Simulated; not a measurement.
The numbers below are computed, except where a source is named.
All-electron atom: Ti V in [Ne] 3s2 3p5 4s1 (not the ground configuration). Code: a radial shooting solver on a logarithmic mesh with Libxc functionals. Model: Dirac Kohn-Sham, LDA (Slater exchange, Perdew-Wang correlation), spin-unpolarised, spherical densities, finite nucleus; open shells fill j = l - 1/2 first; Fermi nuclear charge, rms radius 3.5921 fm.

Normalised radial functions P(r) = r R(r) (large component), r in bohr:

r,2s1/2,3p3/2
0.007247,0.3769,0.0063
0.01064,0.5090,0.0130
0.01562,0.6607,0.0266
0.02293,0.8059,0.0528
0.03367,0.8869,0.1010
0.04943,0.8058,0.1833
0.07258,0.4440,0.3075
0.1066,-0.2548,0.4589
0.1564,-1.1374,0.5695
0.2297,-1.7692,0.5039
0.3372,-1.7032,0.1287
0.495,-1.0166,-0.5020
0.7268,-0.3356,-1.0165
1.067,-0.0499,-1.0004
1.567,-0.0024,-0.5439
2.3,0.0000,-0.1473
3.377,0.0000,-0.0154
4.957,0.0000,-0.0004
7.278,0.0000,0.0000

2s1/2: eigenvalue -603.55 eV, 1 radial node at r = 0.0943 bohr, <r> = 0.325 bohr, 90 % of the charge inside 0.506 bohr. 3p3/2: eigenvalue -97.568 eV, 1 radial node at r = 0.368 bohr, <r> = 1.00 bohr, 90 % of the charge inside 1.52 bohr.

Run time: the run behind this needed 0.08 s (wall time) on one thread of Arm Neoverse N1. The host was shared with other jobs, which can slow a run.
